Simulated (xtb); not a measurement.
C2H6OZn (SMILES C[CH2][Zn][OH]), singlet, geometry from GFN2-xTB (such geometries of metal compounds can be far from the true shape); xtb with GFN2-xTB with ALPB(water).

Starting point, a job that works:

Input for xtb:
```
$ xtb mol.xyz --gfn 2 --chrg 0 --uhf 0 --alpb water --json

# file mol.xyz
10

Zn     0.51336456     0.04268395     0.35947764
C     -0.18985124    -1.05497978    -1.17737509
C     -1.57289452    -0.53229609    -1.54371968
H     -0.25714403    -2.10520493    -0.90394124
H      0.46664509    -0.98835194    -2.04136197
H     -1.53274000     0.50864029    -1.85911762
H     -2.26093044    -0.60806788    -0.70373102
H     -1.98257239    -1.11857733    -2.36859514
O      0.03734617     1.34267470     1.41084832
H      0.44351018     1.81330083     2.13219997
```

It converges to -11.94143 Eh.

Edit:
```diff
-$ xtb mol.xyz --gfn 2 --chrg 0 --uhf 0 --alpb water --json
+$ xtb mol.xyz --gfn 2 --chrg 0 --uhf 0 --alpb tf --json
```

Q: What happens when this is run?

A: The solvent name is misspelt. The program stops before any SCF cycle: `-1- solv_model_loadInternalParam: solvent: 'tf' is not parametrized`.

Edit:
```diff
 # file mol.xyz
-10
+9
-H     -1.53274000     0.50864029    -1.85911762
```

Q: Predict the outcome of the edited job.

A: The line of atom 6 (H) was lost. The run ends without an error, but with the wrong result: -11.33496 Eh against -11.94143 Eh for the correct input (380.6 kcal/mol). Signs: gap 2.49 eV in place of 4.12 eV; gradient norm 0.060 Eh/bohr in place of 0.007 Eh/bohr.

Edit:
```diff
-$ xtb mol.xyz --gfn 2 --chrg 0 --uhf 0 --alpb water --json
+$ xtb mol.xyz --gfn 2 --alpb water --json
+# file .CHRG
+1
+
```

Q: Predict the outcome of the edited job.

A: A .CHRG file left from another job sets the charge, as no --chrg was typed. The run ends without an error, but with the wrong result: -11.52381 Eh against -11.94143 Eh for the correct input (262.1 kcal/mol). Signs: gap 4.06 eV in place of 4.12 eV; gradient norm 0.066 Eh/bohr in place of 0.007 Eh/bohr.

Typing `--chrg 1` in place of `--chrg 0` gives the same result: both jobs compute the cation at the neutral molecule's geometry.
